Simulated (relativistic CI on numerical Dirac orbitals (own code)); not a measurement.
Method of calculation: Dirac-Coulomb-Breit CI, KLI orbitals optimised for each configuration, model QED (radiative potential, 1s self-energy scaled to tabulated hydrogen-like ionisation energies), unscaled Slater integrals (own radial code, finite nucleus).

Configurations in the expansion (outside the closed core [Ne]): 3s2 3p6, 3s2 3p5 3d, 3s 3p6 3d, 3s2 3p5 4s, 3s2 3p5 4p, 3s2 3p5 4d, 3s2 3p5 4f, 3s 3p6 4s, 3s 3p6 4p, 3p6 3d 4p, 3s 3p6 4d, 3s2 3p5 5s, 3s 3p6 4f, 3s2 3p5 5p, 3s2 3p5 5d, 3s2 3p5 5f, 3s2 3p5 5g, 3s2 3p5 6s, 3s 3p6 5s, 3s2 3p5 6p, 3s2 3p5 6d, 3s 3p6 5p, 3p6 3d2, 3p5 3d3, 3p5 3d2 4s, 3p5 3d2 4p, 3p5 3d2 4d, 3p5 3d2 4f, 3p6 3d 4s, 3p5 3d 4s2, 3p5 3d 4s 4p, 3p5 3d 4s 4d, 3p5 3d 4s 4f. Double excitations out of closed p, d and f shells are left out; levels of such configurations are missing from the list, as are those of other unlisted configurations, and high levels can miss mixing partners. These lack a partner that the ground configuration has and come out too high: 3s2 3p5 5s, 3s2 3p5 5p, 3s2 3p5 5d, 3s2 3p5 5f, 3s2 3p5 5g.

At this charge energies of transitions that change n are usually good to better than 1 %, and those within a shell (Δn = 0) to a few per cent.

Outline of the computed level scheme of Mt XCII. Lowest level of each configuration: 3s2 3p6 1S_0 at 0.00 eV; 3s2 3p5 3d 3P°_0 at 397.90 eV; 3s 3p6 3d 3D_1 at 3329.09 eV; 3s2 3p5 4s 3P°_2 at 5456.15 eV; 3s2 3p5 4p 3P_1 at 5613.67 eV; 3p6 3d2 3F_2 at 6685.45 eV; 3s2 3p5 4d 3P°_0 at 6774.85 eV; 3p5 3d3 3D°_2 at 7089.65 eV; 3s2 3p5 4f 3D_1 at 7111.49 eV.

Some strong electric-dipole decays among the lowest 45 levels: 3s2 3p5 4f 3G_4 → 3s2 3p5 3d 3F°_3 (1.1e+15 s⁻¹); 3s2 3p5 4d 1P°_1 → 3s2 3p6 1S_0 (1.1e+15 s⁻¹); 3s2 3p5 4f 3F_3 → 3s2 3p5 3d 3D°_2 (9.1e+14 s⁻¹); 3s2 3p5 4f 3D_2 → 3s2 3p5 3d 3P°_1 (7.1e+14 s⁻¹); 3s2 3p5 4f 3D_1 → 3s2 3p5 3d 3P°_0 (5.8e+14 s⁻¹); 3s2 3p5 4f 3D_1 → 3s2 3p5 3d 3P°_1 (5.5e+14 s⁻¹); 3s2 3p5 4f 3D_2 → 3s2 3p5 3d 3D°_2 (4.0e+14 s⁻¹); 3s2 3p5 4s 1P°_1 → 3s2 3p6 1S_0 (2.5e+14 s⁻¹).

LS names give the leading component of a level, which can be under half, so a name can repeat, a term be missing and a line seem to break the LS rules.

The run behind this took 6.8 s of wall time on one thread of Intel Xeon Platinum 8488C (Sapphire Rapids). The host was shared with other jobs, which can slow a run.
